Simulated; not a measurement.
Consider the redistribution: `C[O][GeH]` + `CO[Si]N` → `C[O][Ge][NH2]` + `CO[SiH]`.

Isolated molecules relaxed with PBE0-D4/def2-TZVP; ΔE leaves out vibrations. CBS: MP2 limit from def2 TZ/QZ plus the TZ coupled-cluster correction, frozen cores. DFT in def2-TZVPP. For Ge outer-core shells are correlated without core-valence functions, which leaves a few kJ/mol of doubt a bond. Scalar relativity is left out up to krypton. One conformer a species, not always the lowest.

```
        level  ΔE (kJ/mol)
       PBE-D4         37.7
    revPBE-D4         37.1
   r2SCANh-D4         39.9
       B2PLYP         37.2
     PBE-QIDH         38.2
    CAM-B3LYP         40.1
 MP2/def2-SVP         33.3
HF/def2-QZVPP         42.1
```

(1) What does CCSD(T)/CBS give? (Best estimate.)

Largest T1 diagnostic among the species: 0.016.

Results:

(1) Computed: +35.8 kJ/mol. The listed levels differ from it by 1.9, 1.3, 4.1, 1.4, 2.4, 4.3, -2.5, 6.3 kJ/mol.

From BLYP to BHLYP (50 % exact exchange), in def2-TZVPP and without D4, ΔE moves by +4.0 kJ/mol. In def2-TZVPP, CCSD(T) changes the Hartree–Fock value by −6.1 kJ/mol (the triples alone add −0.6 kJ/mol) and MP2 changes it by −7.2 kJ/mol. Leaving LDA and LC-ωPBE aside and taking each functional with its dispersion term where it has one, the values, not all of them listed here, spread over 6.6 kJ/mol, from BLYP-D4 to B97M-V.

CCSD(T)/CBS has its own doubt, a few kJ/mol and more with outer-core shells, so smaller differences from it don't rank the levels.

Wall-clock times of runs on species here (7 to 9 atoms): revPBE-D4/def2-TZVPP single point (4 runs), 1 to 1.7 s each; PBE0-D4/def2-TZVPP single point (4 runs), 1.2 to 2.4 s each; B97M-V/def2-TZVPP single point (4 runs), 3.4 to 8 s each; PBE0-D4/def2-TZVP vibrational analysis (4 runs), 39 to 89 s each. They ran on 2 to 4 threads of Arm Neoverse V1 or Arm Neoverse V2 (where recorded). Some hosts were shared, so the times are rough. The program was a development build.
